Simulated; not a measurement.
Reactions of `C[N]1[CH2][AlH]1`.

Gas-phase electronic energies from the program, PBE0-D4/def2-TZVP geometries. CBS: MP2 limit from def2 TZ/QZ plus the TZ coupled-cluster correction, frozen cores. This one scheme is used for every species, atoms too. DFT in def2-TZVPP. Open shells (•) are unrestricted, without spin–orbit coupling. Spin–orbit coupling would lower the free atoms: a little for Al, C. def2 core potentials past Kr. For Ge, In outer-core shells are correlated without core-valence functions, so the limit isn't a true one: a few kJ/mol of doubt a bond, and 10 to 20 or more in all where bonds break to atoms. Scalar relativity is left out up to krypton. Each species was taken in one conformer, which may not be the lowest.

| reaction | r2SCAN-D4 (kJ/mol) |
| --- | --- |
| `C[N]1[CH2][AlH]1` + `[NH2][Ge][SH]` → `C[S][Ge][NH2]` + `[CH2]1[NH][AlH]1` | -1 |
| `C[N]1[CH2][AlH]1` → Al• + 2 C• + 6 H• + N• | 3476 |
| `C[N]1[CH2][AlH]1` + `[SiH3][O][InH2]` → `[CH3][InH][O][SiH3]` + `[CH2]1[NH][AlH]1` | -45 |
| `C[N]1[CH2][AlH]1` → `[CH2]` (triplet) + `[CH2]1[NH][AlH]1` | 397 |

Question: Give the CCSD(T)/CBS values in the same order. (Best estimate.)

Answer: Computed: -5, 3467, -52, 416 kJ/mol.

Largest T1 diagnostic: 0.018, for Al•.

Wall times of runs on species here: PBE0-D4/def2-TZVP vibrational analysis (6 runs), 1.9 s to 2.3 min each. They ran on 2 to 4 threads of AMD EPYC 7R13 or Arm Neoverse V2 (where recorded), plus one NVIDIA H100 GPU for one of the runs. Some shared hosts and GPUs; development build.
